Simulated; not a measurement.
Pa68.75+, 22.25 electrons, occupied as [Ar] 3d(3/2: 4, 5/2: 0.25) (fractional occupations, a model configuration). Calculated with a radial shooting solver on a logarithmic mesh with Libxc functionals: Dirac Kohn-Sham, BLYP, spin-unpolarised, spherical densities, finite nucleus; Fermi nuclear charge, rms radius 5.6995 fm.

Unscreened Slater integrals over Kohn-Sham orbitals (cm^-1). Large and small components are both included.

\begin{tabular}{lr}
integral & value \\ \hline
F0(3d5/2,3d5/2) & 1495200 \\
F2(3d5/2,3d5/2) & 775310 \\
F4(3d5/2,3d5/2) & 502140 \\
F0(3d5/2,3d3/2) & 1521400 \\
F2(3d5/2,3d3/2) & 782770 \\
G2(3d5/2,3d3/2) & 758340 \\
G4(3d5/2,3d3/2) & 490770 \\
F0(3d5/2,3p3/2) & 1381700 \\
F2(3d5/2,3p3/2) & 657280 \\
G1(3d5/2,3p3/2) & 677350 \\
G3(3d5/2,3p3/2) & 459090 \\
F0(3d5/2,3p1/2) & 1469400 \\
G3(3d5/2,3p1/2) & 525270 \\
F0(3d3/2,3d3/2) & 1549800 \\
F2(3d3/2,3d3/2) & 792720 \\
F0(3d3/2,3p3/2) & 1402300 \\
F2(3d3/2,3p3/2) & 653300 \\
G1(3d3/2,3p3/2) & 656390 \\
G3(3d3/2,3p3/2) & 444530 \\
F0(3d3/2,3p1/2) & 1494800 \\
G1(3d3/2,3p1/2) & 810740 \\
F0(3p3/2,3p3/2) & 1317800 \\
F2(3p3/2,3p3/2) & 651370 \\
F0(3p3/2,3p1/2) & 1387900 \\
G2(3p3/2,3p1/2) & 643090 \\
F0(3p1/2,3p1/2) & 1476800 \\
\end{tabular}

The run behind this needed 0.07 s (wall time) on one thread (processor not recorded).
